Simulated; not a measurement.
Reaction (formal exchange of groups at a C–C bond): `C=CCC[SiH3]` + `[GaH3]` → `[SiH3]C[CH2][GaH2]` + `C=C`

Calculated with an electronic-structure code (gas phase, PBE0-D4/def2-TZVP geometries, no zero-point term in ΔE). CCSD(T)/CBS is the MP2 limit (def2-TZVPP, def2-QZVPP) plus CCSD(T) − MP2 in def2-TZVPP, frozen cores. This one scheme is used for every species. DFT in def2-TZVPP. B3LYP here is the variant with VWN-RPA as its local correlation; programs differ in this. For Ga outer-core shells are correlated without core-valence functions, which leaves a few kJ/mol of doubt a bond. Scalar relativity is left out up to krypton. Each species was taken in one conformer, which may not be the lowest.

`C=CCC[SiH3]`:

```xyz
15

C    -1.134    1.945   -0.231
C    -1.245    0.696    0.198
C    -0.286    0.019    1.121
C     0.358   -1.224    0.496
Si    1.351   -0.883   -1.066
H    -1.857    2.379   -0.912
H    -0.313    2.581    0.086
H    -2.080    0.090   -0.150
H     0.490    0.730    1.420
H    -0.814   -0.274    2.036
H    -0.410   -1.970    0.259
H     1.026   -1.699    1.223
H     2.259    0.277   -0.850
H     0.478   -0.590   -2.232
H     2.179   -2.076   -1.397
```

`[GaH3]`:

```xyz
4

Ga    0.000   -0.001    0.000
H     1.538    0.086   -0.295
H    -1.016    0.791   -0.896
H    -0.522   -0.876    1.191
```

`[SiH3]C[CH2][GaH2]`:

Cartesian coordinates in Å:
```
Si -1.279 -0.128 0.921
C 0.032 1.117 0.459
C 1.229 0.299 -0.052
Ga 0.565 -0.982 -1.434
H -1.289 -1.103 -0.245
H -0.903 -0.934 2.110
H -2.669 0.376 1.075
H -0.371 1.748 -0.340
H 0.284 1.783 1.292
H 1.998 0.950 -0.480
H 1.701 -0.250 0.768
H -0.223 -0.364 -2.652
H 0.925 -2.512 -1.421
```

`C=C`:

Z-matrix (Å, degrees):
```
C
C 1 1.323
H 1 1.085 2 121.7
H 1 1.085 2 121.7 3 -180.0
H 2 1.085 1 121.7 3 -0.0
H 2 1.085 1 121.7 3 -180.0
```

(1) Is it downhill or uphill in electronic energy at CCSD(T)/CBS, and by how much? (An estimate is asked.)

(2) What do these levels give: PBE-D4, ωB97X-V, B3LYP, MP2/def2-TZVPP, CCSD(T)/def2-TZVPP, SCS-MP2/def2-QZVPP? (Best estimate.)

Largest T1 diagnostic among the species: 0.013.

Answers

(1) The program gave: Downhill: ΔE = -0.25 eV.

(2) The program gave: PBE-D4 -0.20, ωB97X-V -0.12, B3LYP -0.12, MP2/def2-TZVPP -0.22, CCSD(T)/def2-TZVPP -0.21, SCS-MP2/def2-QZVPP -0.18 eV.

In def2-TZVPP, CCSD(T) changes the Hartree–Fock value by −0.25 eV (the triples alone add −0.03 eV) and MP2 changes it by −0.26 eV.

Wall-clock times of runs on species here (4 to 15 atoms): PBE-D4/def2-TZVPP single point (4 runs), 0.65 to 3.7 s each on 2 to 4 threads; PBE0-D4/def2-TZVPP single point (4 runs), 0.5 to 4.8 s each on 2 to 4 threads; PBE0-D4/def2-TZVP vibrational analysis (3 runs), 12 s to 3.8 min each on 2 to 4 threads; CCSD(T)/def2-QZVPP single point (2 runs), 7 to 29 s each on 2 threads, plus one NVIDIA H100 GPU for one of the runs; MP2/def2-QZVPP single point (2 runs), 36 to 40 s each on 4 threads; CCSD(T)/def2-TZVPP single point (4 runs), 2.7 s to 14 min each on 2 to 4 threads. They ran on various AMD EPYC and Arm Neoverse processors (where recorded). Some hosts and some GPUs were shared with other jobs. The program was a development build.
